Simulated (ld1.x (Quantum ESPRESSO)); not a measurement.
Po: TM pseudisation with PBE, scalar-relativistic reference atom.

- Element: polonium
- Generator: ld1.x (Quantum ESPRESSO) 7.5
- Type: norm-conserving Troullier–Martins (Kleinman–Bylander form)
- Functional: PBE
- Relativity: scalar-relativistic
- Frozen core: [Xe] 4f14 5d10
- Valence charge: 6
- Reference configuration: 6s2 6p3 (charge +1)
- Partial waves: 6s (bound): rc 1.35 bohr; 6p (bound): rc 2.45 bohr
- Local potential: all-electron potential smoothed inside 1.10 bohr (lloc = -1)
- Core correction: none

All-electron outer shells of the reference configuration (PBE, scalar-relativistic, ld1.x):

```json
{"shell": "6s", "level (eV)": "-24.98", "outermost node (bohr)": "0.96", "outermost maximum (bohr)": "1.77"}
{"shell": "6p", "level (eV)": "-12.97", "outermost node (bohr)": "1.10", "outermost maximum (bohr)": "2.24"}
```

Calculated quality:

| Item | Value |
| --- | --- |
| Cutoffs needed | 120 Ry and 200 Ry (the cutoffs (Ry, on a coarse ladder) from which the occupation-weighted sum of valence levels, in a spherical-Bessel basis at the reference potential, stays within 10 and 1 mRy of its value at 400 Ry) |
| Ghost test | ghost states, extra bound levels that the all-electron valence spectrum of the same l lacks: s at -219.4 eV, p at -194.8 eV, d at -94.9 eV, d at -5.7 eV; a true bound ghost makes a file unfit for plane-wave use (spherical-Bessel basis up to 400 Ry, 20 bohr box) |
| Largest excitation error | +181 meV (all-electron minus pseudo) for 6s0 6p6, out of 7 test configurations |

Generation and tests took about 1.9 s on one core of a shared server CPU.
